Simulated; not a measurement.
Calculated with an electronic-structure code (gas phase, PBE0-D4/def2-TZVP geometries, no zero-point term in ΔE). CCSD(T)/CBS is the MP2 limit (def2-TZVPP, def2-QZVPP) plus CCSD(T) − MP2 in def2-TZVPP, frozen cores. DFT in def2-TZVPP. HSE06 is defined as in plane-wave codes. For Ga outer-core shells are correlated without core-valence functions, which leaves a few kJ/mol of doubt a bond. Scalar relativity is left out up to krypton. Each species was taken in one conformer, which may not be the lowest. Close contacts that the SMILES don't draw, and that count in the energies: Cl···Al 2.53 Å in `[AlH2][SiH2][SiH2]Cl`.

`C[BH][GaH2]` + `[AlH2][SiH2][SiH2]Cl` → `CB[SiH2][SiH2][AlH2]` + `[Cl][GaH2]`  (redistribution)

```
             level  ΔE (kJ/mol)
          HSE06-D4        -27.3
              PBE0        -24.6
           r2SCAN0        -27.3
             HSE06        -24.8
         CAM-B3LYP        -23.1
     CCSD/def2-SVP        -36.5
CCSD(T)/def2-TZVPP        -27.5
      HF/CBS(def2)        -34.3
```

Q: What does CCSD(T)/CBS give? (Estimate.)

A: The calculation gave: -23.2 kJ/mol. The listed levels differ from it by -4.1, -1.4, -4.1, -1.6, 0.1, -13.3, -4.3, -11.1 kJ/mol.

Largest T1 diagnostic among the species: 0.014.

The D4 term adds −3.8 kJ/mol with B3LYP and −2.6 kJ/mol with PBE0; it sums over pairs of atoms, weighted by their polarisabilities, and B3LYP, whose exchange is more repulsive, gets the larger term. At CCSD(T), def2-SVP lies −14.5 kJ/mol from the extrapolated value and def2-TZVPP −4.3 kJ/mol. Leaving LDA and LC-ωPBE aside and taking each functional with its dispersion term where it has one, the values, not all of them listed here, spread over 12.0 kJ/mol, from B97M-V to ωB97M-V.

B3LYP here is the variant with VWN-RPA as its local correlation; programs differ in this.

CCSD(T)/CBS has its own doubt, a few kJ/mol and more with outer-core shells, so smaller differences from it don't rank the levels.

Wall-clock times of runs on species here (4 to 15 atoms): LC-wPBE/def2-TZVPP single point (4 runs), 0.6 to 4.5 s each on 2 to 4 threads; B97M-V/def2-TZVPP single point (4 runs), 1.6 to 16 s each on 2 to 4 threads; PBE0-D4/def2-TZVP relaxation (4 runs), 2.7 s to 1.9 min each on 2 to 4 threads; CCSD(T)/def2-TZVPP single point (4 runs), 1.4 s to 20 min each on 2 to 4 threads, plus one NVIDIA H100 GPU for one of the runs. They ran on AMD EPYC 7R13 or Arm Neoverse V2. The hosts and some GPUs were shared, and the program was a development build.
